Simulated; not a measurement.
Values are calculated unless marked as measured or tabulated.
Neutral flerovium inside a hard spherical wall (all orbitals vanish at R), configuration held at [Rn] 5f14 6d10 7s2 7p2 and not refilled when levels cross. Level of theory: scalar-relativistic Kohn-Sham, PBE, spin-unpolarised, spherical densities, finite nucleus; Fermi nuclear charge, rms radius 6.1 fm (estimated from 0.836 A^(1/3) + 0.57 fm) (a radial shooting solver on a logarithmic mesh with Libxc functionals). Eigenvalues in eV, with the zero of energy where the potential of the charges vanishes at infinity; a dash marks a level that is unbound or too diffuse for the functional's potential to be trusted. A positive occupied level is held by the wall or, in an anion where self-interaction has pushed it up, behind a barrier. The pressure on the wall is -dE/dV.

| R (bohr) | E (hartree) | kinetic (hartree) | e(6p) | e(6d) | e(7s) | e(7p) | e(7d, empty) | e(6f, empty) | pressure (GPa) |
|---|---|---|---|---|---|---|---|---|---|
| free | -49230.8069 | 66227.195 | -77.550 | -17.185 | -15.487 | -3.224 | - | - | 0 |
| 20 | -49230.8069 | 66227.195 | -77.550 | -17.185 | -15.487 | -3.224 | 0.552 | 1.345 | < 0.0001 |
| 8 | -49230.7968 | 66227.257 | -77.057 | -16.700 | -15.042 | -2.771 | 3.559 | 6.798 | 0.341 |
| 7 | -49230.7813 | 66227.334 | -76.624 | -16.280 | -14.665 | -2.300 | 5.145 | 8.722 | 1.15 |
| 6 | -49230.7396 | 66227.530 | -75.840 | -15.527 | -13.995 | -1.305 | 7.980 | 11.555 | 4.35 |
| 4 | -49230.1259 | 66230.526 | -70.305 | -10.442 | -8.970 | 7.583 | 26.975 | 24.450 | 139 |
| 3 | -49227.4760 | 66242.785 | -57.962 | 1.340 | 5.580 | 31.837 | 67.215 | 45.776 | 1550 |
| 2.5 | -49222.0742 | 66265.830 | -42.754 | 17.844 | 29.620 | 69.210 | 120.34 | 72.317 | 6750 |
| 1.5 | -49126.9512 | 66615.897 | 92.169 | 192.19 | 332.08 | 462.56 | 586.00 | 310.86 | 327000 |

Time and hardware: 9 timed runs behind this needed 0.22 to 0.27 s of wall time each (median 0.24 s), on one thread (processor not recorded).
